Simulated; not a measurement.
Reactions of `CCSCN`.

Calculated with an electronic-structure code (gas phase, PBE0-D4/def2-TZVP geometries, no zero-point term in ΔE). CCSD(T)/CBS adds triple-zeta CCSD(T) − MP2 to the extrapolated MP2 energy (def2 sets, frozen cores). This one scheme is used for every species. DFT in def2-TZVPP. For Ge, K, Se outer-core shells are correlated without core-valence functions, which leaves a few kJ/mol of doubt a bond. Scalar relativity is left out up to krypton. One conformer a species, not always the lowest.

```tsv
reaction	CCSD(T)/CBS(def2) (eV)
`CCSCN` + `S[SiH2][SeH]` → `C[Se][SiH2]S` + `CSCN`	-0.01
`CCSCN` + `[OH][GeH]([F])[F]` → `CC[O][GeH]([F])[F]` + `NCS`	0.60
`CCSCN` + `OC=[Se]` → `NCOC=[Se]` + `CCS`	-0.15
`CCSCN` + H₂ → `CCSC` + NH₃	-0.93
`CCSCN` + H₂ → `CSCN` + CH₄	-0.70
`CCSCN` + `[SH][K]` → `C[S][K]` + `CSCN`	?
`CCSCN` + `[SiH3][SeH]` → `NC[Se][SiH3]` + `CCS`	0.03
`CCSCN` + `OB(O)S` → `CCSB(O)O` + `NCS`	?
```

Task: Fill in the missing values. (Estimate.)

Result: The calculation gave: `CCSCN` + `[SH][K]` → `C[S][K]` + `CSCN`: +0.44 eV; `CCSCN` + `OB(O)S` → `CCSB(O)O` + `NCS`: +0.08 eV.

Largest T1 diagnostic: 0.017, for `OC=[Se]`.

Wall-clock times of runs on species here: PBE0-D4/def2-TZVP vibrational analysis (16 runs), 0.15 s to 3.2 min each. They ran on 2 to 4 threads of various AMD EPYC, Arm Neoverse and Intel Xeon processors (where recorded), plus one NVIDIA H100 GPU for one of the runs. Some shared hosts and GPUs; development build.
